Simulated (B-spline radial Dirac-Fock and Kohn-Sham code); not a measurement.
The computed values come from a radial atomic solver: Dirac-Fock (average of configuration) total-energy differences with a finite nucleus, the Breit interaction including its frequency dependence, and self-energy and vacuum-polarisation corrections. Correlation energy is missing from these numbers.

Q: Identify the element and charge state from the binding energies below (tabulated ground configuration; the least bound level is included).

```tsv
level	binding energy (eV)
K	86873.6
M3	4303.8
M4	3833.0
M5	3735.8
N1	2067.7
N5	1567.5
N6,7	1327.6
```

A: Tl³⁴⁺: Z = 81 with 47 electrons, [Kr] 4d10 4f1. The hydrogen-like estimate √(E/Ry) = 79.9 for the K level lies 1.1 below Z (screening lowers it, relativity raises it); the outermost level, at 1327.6 eV, fixes the charge.

Q: An atom or ion in its tabulated ground configuration has these computed binding energies (the last is its least bound level). Which is it?

| level | binding energy (eV) |
| --- | --- |
| L2 | 25077.5 |
| M1 | 7250.7 |
| M4 | 5052.6 |
| N1 | 2431.6 |
| N6 | 1186.1 |
| N7 | 1170.7 |
| O4,5 | 724.0 |

A: Bk²⁶⁺: Z = 97 with 71 electrons, [Xe] 4f14 5d3.
